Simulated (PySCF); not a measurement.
The PySCF input:
```python
from pyscf import gto, scf, cc

mol = gto.Mole()
mol.atom = '''
    F    -0.60879721    1.07665952    0.03086995
    C    -0.00000000    0.00000000    0.00000000
    F    -0.62832655   -1.06492312   -0.04390022
    F     1.23712376   -0.01173641    0.01303027
'''
mol.basis = 'sto-3g'
mol.charge = 1
mol.verbose = 4
mol.build()

mf = scf.RHF(mol)
mf.kernel()

mycc = cc.CCSD(mf)
mycc.kernel()
print('E(CCSD) = %.10f' % mycc.e_tot)
```

### Question
What does this run give for the total energy, coupled-cluster correlation energy (without the perturbative part), MP2 correlation energy?

### Answer

The total energy comes out as -331.371592 Ha, the coupled-cluster correlation energy (without the perturbative part) is -0.1562 Eh and the MP2 correlation energy comes out as -0.1412 Eh.
